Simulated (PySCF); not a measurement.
The aim was a calculation of BaF, doublet, at a GFN2-xTB geometry (such geometries of metal compounds can be far from the true shape) (the spin is typed, not shown lowest) (core potentials on Ba) with PySCF with BLYP/def2-SVP, TDA.

Here is a job for PySCF.
```python
from pyscf import gto, scf, dft, tdscf

mol = gto.M(
    atom='''
Ba   -0.00000000   -0.00000000   -0.27401277
F     0.00000000    0.00000000    1.70496836
''',
    basis='def2-svp',
    ecp={'Ba': 'def2-svp'},
    spin=1,
    verbose=4,
)

mf = dft.UKS(mol)
mf.xc = 'blyp'
mf.kernel()
td = mf.TDA()
td.nstate = 5
td.kernel()
td.analyze(verbose=3)
```

What the program printed (banner, timings and long lists left out):

```
PySCF version 2.14.0

[INPUT] verbose = 4
[INPUT] num. atoms = 2
[INPUT] num. electrons = 19
[INPUT] charge = 0
[INPUT] spin (= nelec alpha-beta = 2S) = 1
[INPUT] symmetry False subgroup None
[INPUT] Mole.unit = angstrom
[INPUT] Symbol           X                Y                Z      unit          X                Y                Z       unit  Magmom
[INPUT]  1 Ba     0.000000000000   0.000000000000  -0.274012770000 AA    0.000000000000   0.000000000000  -0.517809089933 Bohr   0.0
[INPUT]  2 F      0.000000000000   0.000000000000   1.704968360000 AA    0.000000000000   0.000000000000   3.221923251449 Bohr   0.0

nuclear repulsion = 24.0658934341633
number of shells = 15
number of NR pGTOs = 73
number of NR cGTOs = 37
basis = def2-svp
ecp = {'Ba': 'def2-svp'}

******** <class 'pyscf.dft.uks.UKS'> ********
method = UKS
initial guess = minao
damping factor = 0
level_shift factor = 0
DIIS = <class 'pyscf.scf.diis.CDIIS'>
diis_start_cycle = 1
diis_space = 8
diis_damp = 0
SCF conv_tol = 1e-09
SCF conv_tol_grad = None
SCF max_cycles = 50
direct_scf = True
direct_scf_tol = 1e-13
number electrons alpha = 10  beta = 9
XC library pyscf.dft.libxc version 7.1.2
    S. Lehtola, C. Steigemann, M. J. T. Oliveira, and M. A. L. Marques,  SoftwareX 7, 1–5 (2018)
XC functionals = blyp
    A. D. Becke,  Phys. Rev. A 38, 3098 (1988)
    C. Lee, W. Yang, and R. G. Parr,  Phys. Rev. B 37, 785 (1988)
    B. Miehlich, A. Savin, H. Stoll, and H. Preuss,  Chem. Phys. Lett. 157, 200 (1989)
radial grids:
    Treutler-Ahlrichs [JCP 102, 346 (1995); DOI:10.1063/1.469408] (M4) radial grids

becke partition: Becke, JCP 88, 2547 (1988); DOI:10.1063/1.454033
pruning grids: <function nwchem_prune>
grids dens level: 3
symmetrized grids: False
atomic radii adjust function: <function treutler_atomic_radii_adjust>
small_rho_cutoff = 0
Set gradient conv threshold to 3.16228e-05
tot grids = 38192
init E= -115.222760013481

cycle= 1 E= -125.01461327742  delta_E= -9.79  |g|= 0.614  |ddm|= 1.84
cycle= 2 E= -121.020802023875  delta_E= 3.99  |g|= 2.99  |ddm|= 2.45
cycle= 3 E= -125.213018303041  delta_E= -4.19  |g|= 0.151  |ddm|= 1.89
cycle= 4 E= -125.221293850208  delta_E= -0.00828  |g|= 0.0889  |ddm|= 0.563
cycle= 5 E= -125.22483453082  delta_E= -0.00354  |g|= 0.0191  |ddm|= 0.0879
cycle= 6 E= -125.224998741785  delta_E= -0.000164  |g|= 0.00118  |ddm|= 0.052
cycle= 7 E= -125.224999997091  delta_E= -1.26e-06  |g|= 0.000321  |ddm|= 0.00326
cycle= 8 E= -125.225000072564  delta_E= -7.55e-08  |g|= 3.54e-05  |ddm|= 0.000763
cycle= 9 E= -125.225000073237  delta_E= -6.73e-10  |g|= 3.02e-06  |ddm|= 7.85e-05
Extra cycle  E= -125.225000073238  delta_E= -1.25e-12  |g|= 3.92e-06  |ddm|= 1.3e-05
converged SCF energy = -125.225000073238  <S^2> = 0.75008355  2S+1 = 2.0000835
<class 'pyscf.tdscf.uks.TDA'> does not have attributes  nstate

******** <class 'pyscf.tdscf.uks.TDA'> for <class 'pyscf.dft.uks.UKS'> ********
nstates = 3
deg_eia_thresh = 1.000e-03
wfnsym = None
conv_tol = 1e-05
eigh lindep = 1e-12
eigh level_shift = 0
eigh max_cycle = 100

Excitation energies (eV)
[1.22444366 1.22450292 1.77263244]

** Excitation energies and oscillator strengths **
Excited State   1:      1.22444 eV   1012.58 nm  f=0.0000
Excited State   2:      1.22450 eV   1012.53 nm  f=0.0000
Excited State   3:      1.77263 eV    699.44 nm  f=0.2952
```

### Question
What went wrong, and how is it mended?

### Answer
td.nstate is no attribute, so the default of three states ran. The run ends without an error and gives excitation energies of 1.22, 1.22, 1.77 eV, where the correct input gives 1.22, 1.22, 1.77, 1.77, 2.08 eV. Mend: td.nstates.
```diff
 td = mf.TDA()
-td.nstate = 5
+td.nstates = 5
 td.kernel()
```
